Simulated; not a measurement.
Ideal-gas functions of `[F][InH]` radical at 400 K and 1 bar, from a frequency run at PBE0-D4/def2-TZVP.

Molar mass 134.82 g/mol, point group Cs (symmetry number 1), electronic degeneracy 2, moments of inertia 2.609, 64.275, 66.884 u Å². Harmonic wavenumbers (cm⁻¹, unscaled): 403, 556, 1514.

Use S(trans) = R[1.5 ln M + 2.5 ln T − 1.1517]; rotational temperatures θ = 24.2544 K / I; S(rot) = R[ln(√π/σ · √(T³/θAθBθC)) + 1.5]; for each mode x = 1.438777 ν̃/T, S = R[x/(eˣ − 1) − ln(1 − e⁻ˣ)] and H = RT x/(eˣ − 1); 1 cm⁻¹ = 0.0119627 kJ/mol; R = 8.31446 J/(mol·K).

By hand: the entropy, in J/(mol·K).

Translation 176.1. Rotation: θ = 9.2964, 0.3774, 0.3626 K, giving 91.0. Vibration, mode by mode: 5.92, 3.81, 0.23, in all 10.0. Electronic 5.8. Sum 282.9 J/(mol·K).

By hand: H − E and G − E in kJ/mol, counted from the electronic energy.

Zero-point energy ½ × 2473 × 0.0119627 = 14.8; thermal vibration 2.6; translation, rotation and pV give 4 RT = 13.3. H − E = 30.7 kJ/mol, and G − E = 30.7 − 400 × 282.9/1000 = -82.5 kJ/mol.

Vibration gives 4 % of the entropy.

Wall-clock times of runs on this molecule (3 atoms): PBE0-D4/def2-TZVP relaxation, 7 s; PBE0-D4/def2-TZVP vibrational analysis, 14 s. They ran on 2 threads (processor not recorded). The program was a development build.
